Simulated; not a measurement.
Reaction (ligand exchange at the Se–C bond): `C[Se]CC=S` + PH₃ → `C[Se]P` + `CC=S`

Computed with an electronic-structure code on PBE0-D4/def2-TZVP structures; ΔE is electronic, products minus reactants. CCSD(T)/CBS is the MP2 limit (def2-TZVPP, def2-QZVPP) plus CCSD(T) − MP2 in def2-TZVPP, frozen cores. This one scheme is used for every species. Functionals use def2-TZVPP. For Se outer-core shells are correlated without core-valence functions, which leaves a few kJ/mol of doubt a bond. Scalar relativity is left out up to krypton. One conformer a species, not always the lowest.

| species | B2PLYP energy (Eh) |
| --- | --- |
| `C[Se]CC=S` | -2917.09217 |
| PH₃ | -343.02212 |
| `C[Se]P` | -2783.50609 |
| `CC=S` | -476.62719 |

(1) Work out ΔE.

Largest T1 diagnostic among the species: 0.016.

Results:

(1) ΔE = (-2783.50609) + (-476.62719) − (-2917.09217) − (-343.02212) = -0.01899 Eh = -49.9 kJ/mol. CCSD(T)/CBS gives -46.9 kJ/mol.

In def2-TZVPP, CCSD(T) changes the Hartree–Fock value by +22.2 kJ/mol (the triples alone add +3.7 kJ/mol) and MP2 changes it by +25.1 kJ/mol. From PBE to PBE0 (25 % exact exchange), in def2-TZVPP and without D4, ΔE moves by −3.6 kJ/mol. The D4 term adds +8.0 kJ/mol with B3LYP and +4.6 kJ/mol with PBE0; it sums over pairs of atoms, weighted by their polarisabilities, and B3LYP, whose exchange is more repulsive, gets the larger term.

B3LYP here is the variant with VWN-RPA as its local correlation; programs differ in this.

Wall-clock times of runs on species here (4 to 11 atoms): PBE0-D4/def2-TZVPP single point (4 runs), 0.65 to 4.8 s each; PBE0-D4/def2-TZVP relaxation (4 runs), 2.5 to 55 s each; MP2/def2-QZVPP single point (3 runs), 7 to 45 s each; CCSD(T)/def2-TZVPP single point (4 runs), 1 s to 5.9 min each. They ran on 2 to 4 threads of Arm Neoverse V1 (where recorded). Some hosts were shared, so the times are rough. The program was a development build.
